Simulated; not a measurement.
```xyz
9

C    -1.353    0.888   -0.270
S     0.357    0.754   -0.848
B     0.990   -0.596    0.147
O     2.280   -0.969   -0.037
H    -1.547    0.147    0.504
H    -1.518    1.886    0.135
H    -2.030    0.725   -1.107
H     0.276   -1.139    0.946
H     2.544   -1.696    0.530
```

Total charge 0; spin multiplicity 1.

Q: List the PBE0/def2-TZVPP orbital energies in eV (the Gaussian-basis code of the program). (Estimate.)

A: Computed: Occupied: -2422.11, -523.25, -278.88, -217.47, -185.42, -161.31, -161.19, -161.15, -28.96, -21.86, -18.19, -15.64, -13.31, -12.17, -12.09, -10.81, -10.64, -10.06, -8.34, -7.12. Lowest empty: 0.07, 0.56, 1.25, 2.09, 2.47, 2.87, 3.12, 3.41.
